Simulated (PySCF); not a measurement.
The aim was a calculation of C₄H₅ (SMILES [CH-]=CC=C), charge -1, singlet, at a GFN2-xTB geometry with DF-MP2/cc-pVDZ run with PySCF.

PySCF was given this input:
```python
from pyscf import gto, scf, mp

mol = gto.Mole()
mol.atom = '''
    C     0.68137789    1.87285781    0.01645036
    C     0.62598176    0.50903898    0.00361301
    C    -0.52715454   -0.34290368   -0.00222848
    C    -0.54674012   -1.68664814   -0.01494501
    H    -0.39015689    2.28234825    0.02242338
    H     1.58137865   -0.03936154   -0.00345242
    H    -1.49125159    0.17262809    0.00454190
    H     0.36643243   -2.26759445   -0.02223715
    H    -1.46719257   -2.26209020   -0.01861500
'''
mol.basis = 'cc-pvdz'
mol.charge = -1
mol.verbose = 4
mol.build()

mf = scf.RHF(mol)
mf = mf.density_fit(auxbasis='def2-universal-jkfit')
mf.kernel()

pt = mp.MP2(mf, frozen=4)
pt.kernel()
print('E(MP2) = %.10f' % pt.e_corr)
```

What the program printed (banner, timings and long lists left out):

```
PySCF version 2.14.0

[INPUT] verbose = 4
[INPUT] num. atoms = 9
[INPUT] num. electrons = 30
[INPUT] charge = -1
[INPUT] spin (= nelec alpha-beta = 2S) = 0
[INPUT] symmetry False subgroup None
[INPUT] Mole.unit = angstrom
[INPUT] Symbol           X                Y                Z      unit          X                Y                Z       unit  Magmom
[INPUT]  1 C      0.681377890000   1.872857810000   0.016450360000 AA    1.287617599434   3.539188331153   0.031086675051 Bohr   0.0
[INPUT]  2 C      0.625981760000   0.509038980000   0.003613010000 AA    1.182934085373   0.961944258928   0.006827599385 Bohr   0.0
[INPUT]  3 C     -0.527154540000  -0.342903680000  -0.002228480000 AA   -0.996177705921  -0.647994042305  -0.004211216874 Bohr   0.0
[INPUT]  4 C     -0.546740120000  -1.686648140000  -0.014945010000 AA   -1.033189088112  -3.187303053107  -0.028241975829 Bohr   0.0
[INPUT]  5 H     -0.390156890000   2.282348250000   0.022423380000 AA   -0.737289667712   4.313013113380   0.042374046987 Bohr   0.0
[INPUT]  6 H      1.581378650000  -0.039361540000  -0.003452420000 AA    2.988372547734  -0.074382530441  -0.006524128267 Bohr   0.0
[INPUT]  7 H     -1.491251590000   0.172628090000   0.004541900000 AA   -2.818057087922   0.326219811507   0.008582947085 Bohr   0.0
[INPUT]  8 H      0.366432430000  -2.267594450000  -0.022237150000 AA    0.692456935859  -4.285132472084  -0.042022123291 Bohr   0.0
[INPUT]  9 H     -1.467192570000  -2.262090200000  -0.018615000000 AA   -2.772592129297  -4.274730947063  -0.035177251809 Bohr   0.0

nuclear repulsion = 96.2818835181827
number of shells = 35
number of NR pGTOs = 139
number of NR cGTOs = 81
basis = cc-pvdz
ecp = {}

******** <class 'pyscf.df.df_jk.DFRHF'> ********
method = DFRHF
initial guess = minao
damping factor = 0
level_shift factor = 0
DIIS = <class 'pyscf.scf.diis.CDIIS'>
diis_start_cycle = 1
diis_space = 8
diis_damp = 0
SCF conv_tol = 1e-09
SCF conv_tol_grad = None
SCF max_cycles = 50
direct_scf = False
Set gradient conv threshold to 3.16228e-05
Initial guess from minao.
******** <class 'pyscf.df.df.DF'> ********
auxbasis = def2-universal-jkfit
init E= -154.818654898834
  HOMO = -0.184741873314922  LUMO = 0.0104337835486663  gap/eV = 5.31100
cycle= 1 E= -154.188746853158  delta_E= 0.63  |g|= 0.413  |ddm|= 2.81
  HOMO = 0.00964974027382492  LUMO = 0.325966379311611  gap/eV = 8.60741
cycle= 2 E= -154.246612063367  delta_E= -0.0579  |g|= 0.206  |ddm|=  0.9
  HOMO = -0.0850778011690257  LUMO = 0.326040759641641  gap/eV = 11.18711
cycle= 3 E= -154.259125552238  delta_E= -0.0125  |g|= 0.0582  |ddm|= 0.342
  HOMO = -0.0851891856986811  LUMO = 0.327409218903742  gap/eV = 11.22737
cycle= 4 E= -154.261087774021  delta_E= -0.00196  |g|= 0.0176  |ddm|= 0.128
  HOMO = -0.0847859089352247  LUMO = 0.331592400570491  gap/eV = 11.33023
cycle= 5 E= -154.261281351036  delta_E= -0.000194  |g|= 0.00753  |ddm|= 0.0405
  HOMO = -0.086806995719254  LUMO = 0.331109755535393  gap/eV = 11.37209
cycle= 6 E= -154.26134079133  delta_E= -5.94e-05  |g|= 0.00315  |ddm|= 0.0274
  HOMO = -0.0877284135653385  LUMO = 0.331450468431468  gap/eV = 11.40644
cycle= 7 E= -154.261348255783  delta_E= -7.46e-06  |g|= 0.00111  |ddm|= 0.00953
  HOMO = -0.0879071774710818  LUMO = 0.331483059226267  gap/eV = 11.41219
cycle= 8 E= -154.261348946488  delta_E= -6.91e-07  |g|= 0.000225  |ddm|= 0.00262
  HOMO = -0.0879130434782159  LUMO = 0.331439568024285  gap/eV = 11.41117
cycle= 9 E= -154.261349003288  delta_E= -5.68e-08  |g|= 7.33e-05  |ddm|= 0.000961
  HOMO = -0.0879039340685559  LUMO = 0.331435486428718  gap/eV = 11.41081
cycle= 10 E= -154.261349008594  delta_E= -5.31e-09  |g|= 2.32e-05  |ddm|= 0.000323
  HOMO = -0.0879022259584277  LUMO = 0.331434226151623  gap/eV = 11.41073
cycle= 11 E= -154.261349008996  delta_E= -4.02e-10  |g|= 6.09e-06  |ddm|= 8.56e-05
  HOMO = -0.0879017657565544  LUMO = 0.331433672391039  gap/eV = 11.41070
Extra cycle  E= -154.261349009016  delta_E= -1.96e-11  |g|= 2.74e-06  |ddm|= 1.28e-05
converged SCF energy = -154.261349009016

******** <class 'pyscf.mp.dfmp2.DFRMP2'> ********
nocc = 11, nmo = 77
frozen orbitals 4
E(DFRMP2) = -154.796935911232  E_corr = -0.53558690221675
E(SCS-DFRMP2) = -154.791091998804  E_corr = -0.529742989788627
E_corr(same-spin) = -0.130339953313238
E_corr(oppo-spin) = -0.405246948903512
E(MP2) = -0.5355869022
```

Question: Why isn't this the intended calculation, and what should change?

Answer: pt.e_corr was printed as the total energy. The run ends without an error and prints the correlation energy, -0.53559 Eh, under the name of the total, which is -154.79694 Eh. Mend: pt.e_tot.
```diff
 pt.kernel()
-print('E(MP2) = %.10f' % pt.e_corr)
+print('E(MP2) = %.10f' % pt.e_tot)
```
